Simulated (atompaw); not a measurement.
**Logarithmic derivatives: Mn (Z = 25), PAW (atompaw)**

```
Element                 : manganese
Generator               : atompaw 4.2.0.5
Type                    : PAW
Functional              : PBE
Relativity              : scalar-relativistic
Frozen core             : [Ar]
Valence charge          : 7
Reference configuration : 3d5 4s2 4p0
Partial waves           : 4s (bound): rc 2.45 bohr; 4s channel at 1.35 Ry: rc 2.60 bohr; 4p (bound, empty): rc 2.60 bohr; 4p channel at 1.7 Ry: rc 2.60 bohr; 3d (bound): rc 1.80 bohr; 3d channel at 3.25 Ry: rc 1.80 bohr
Local potential         : troulliermartins scheme with l = 3 at -0.5 Ry, radius 2.20 bohr
Core correction         : smooth core density matched at 2.35 bohr
Augmentation charge     : sinc compensation charge, radius 2.05 bohr; PAW radius 2.60 bohr; waves and projectors: custom rrkj vanderbiltortho
```

The phase is arctan(r·u′/u) with u = r·R(r), unwrapped; energies in Ry, scanned from -2 to 5 Ry. A pole is an energy at which the radial function vanishes at the test radius. The pseudo phase is shifted by a multiple of π to meet the all-electron one at the reference energy, and phase errors are pseudo minus all-electron; the curves can meet again beyond the range given. Levels narrower than the energy grid can be missing from the lists of poles.

```
channel  radius (bohr)  reference energy (Ry)  poles, all-electron  poles, pseudo  unbroken range about the reference energy with phases within 0.05 rad  phase error 1 Ry above the reference energy (rad)
      s           2.61                  -0.38                 1.63           1.63                                                              below 4.6                                             -0.000
      p           2.61                  -0.10                 2.60           2.58                                                              below 4.2                                             -0.001
      d           2.61                  -0.50          -0.35, 4.22    -0.35, 4.23                                                        the whole range                                             +0.003
```

Phases in the p channel:

```
E (Ry)  all-electron  pseudo
 -2.00         1.275   1.273
 -1.52         1.224   1.222
 -1.04         1.141   1.140
 -0.56         0.984   0.983
 -0.08         0.594   0.594
  0.40        -0.373  -0.373
  0.88        -1.084  -1.084
  1.36        -1.343  -1.343
  1.84        -1.464  -1.464
  2.32        -1.538  -1.539
  2.80        -1.592  -1.594
  3.28        -1.638  -1.645
  3.76        -1.684  -1.702
  4.24        -1.736  -1.797
  4.72        -1.807  -2.145
```

Run time: the atompaw run behind this took 8.8 s on one thread (processor not recorded).
